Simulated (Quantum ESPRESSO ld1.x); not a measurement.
Am34+, configuration [Kr] 4d10 4f14 5s1 (the NIST ground configuration). All-electron calculation, scalar-relativistic Kohn-Sham, LDA (Slater exchange, VWN5 correlation), spin-polarised, spherical densities, point nucleus; open shells are filled with parallel spins first. Program: ld1.x of Quantum ESPRESSO 7.5. Some entries of the table are withheld. Estimate them.

orbital  occ.  eigenvalue (eV)  r(max) (bohr)
1s up       1          -126655         0.0076
1s down     1          -126655         0.0076
2s up       1         -24838.6          0.046
2s down     1         -24838.2          0.046
2p up       3         -20573.6          0.040
2p down     3         -20573.3          0.040
3s up       1         -7101.75          0.130
3s down     1         -7101.44          0.130
3p up       3         -5926.64          0.134
3p down     3         -5926.33          0.134
3d up       5         -4965.64          0.110
3d down     5         -4965.33          0.110
4s up       1         -2574.57          0.289
4s down     1         -2574.02          0.289
4p up       3              (1)          0.308
4p down     3              (2)          0.308
4d up       5         -1817.20          0.310
4d down     5         -1816.41          0.310
4f up       7         -1436.16          0.265
4f down     7         -1435.36          0.265
5s up       1         -1263.00          0.566
5s down     0         -1259.37          0.566

Answer. 
(1) 4p up eigenvalue (eV): -2186.15
(2) 4p down eigenvalue (eV): -2185.47

Time and hardware: the run behind this needed 0.93 s of wall time on one thread (processor not recorded).
